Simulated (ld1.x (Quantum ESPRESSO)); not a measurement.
Ni (Z = 28): excitation energies, all-electron against ultrasoft

```
Element                 : Ni (Z = 28)
Generator               : ld1.x (Quantum ESPRESSO) 7.5
Type                    : ultrasoft
Functional              : PBE
Relativity              : fully relativistic
Frozen core             : [Ne]
Valence charge          : 18
Reference configuration : 3s2 3p6 3d9 4s1 4p0
Partial waves           : 3s (bound): rcut 1.20, rcutus 1.45 bohr; 4s (bound): rcut 1.20, rcutus 1.45 bohr; 3p (bound): rcut 1.10, rcutus 1.30 bohr; 4p (bound, empty): rcut 1.10, rcutus 1.30 bohr; 3d (bound): rcut 1.25, rcutus 1.55 bohr; 3d channel at 0.75 Ry: rcut 1.25, rcutus 1.55 bohr
Local potential         : all-electron potential smoothed inside 1.50 bohr (lloc = -2)
Core correction         : Bessel-smoothed model core inside 1.30 bohr
Augmentation charge     : built from norm-conserving waves at rcut, not smoothed further
```

Open shells are filled in proportion to 2j + 1 (rel_dist='average').

Energies are relative to the spin-unpolarised reference configuration 3s2 3p6 3d9 4s1 4p0; without spin polarisation the order of configurations can differ from experiment.

```tsv
valence configuration	charge	ΔE all-electron (eV)	error AE − PS (meV)
3s2 3p6 3d8 4s2 4p0	0	1.596	-2739
3s2 3p6 3d8 4s1 4p0	+1	10.918	-1213
3s2 3p6 3d8 4s0 4p0	+2	28.269	+1646
3s2 3p6 3d9 4s0 4p0	+1	7.914	+1654
3s2 3p6 3d8 4s0 4p2	0	11.097	+221
3s1 3p6 3d8 4s2 4p0	+1	120.989	-6137
3s2 3p6 3d8 4s0 4p1	+1	16.602	+584
```

These tests converged, but a pseudo level misses the all-electron one widely, so the file describes the atom poorly there or has found another state: 3s2 3p6 3d8 4s2 4p0: 3d by 2.5 eV; 3s2 3p6 3d8 4s1 4p0: 4s by 2.1 eV; 3s2 3p6 3d8 4s0 4p0: empty 4s by 3.7 eV; 3s2 3p6 3d9 4s0 4p0: empty 4s by 2.3 eV; 3s1 3p6 3d8 4s2 4p0: 3d by 3.6 eV (a node warning on the way); 3s2 3p6 3d8 4s0 4p1: empty 4s by 2.5 eV.

A Bessel basis up to 400 Ry misses an occupied level by 4.40 Ry, so cutoffs and ghosts were not judged. The potential misses its own reference levels by up to 1.1 eV, so it is not fit for use.

The run behind this needed 3.3 s of wall time on one thread (processor not recorded).
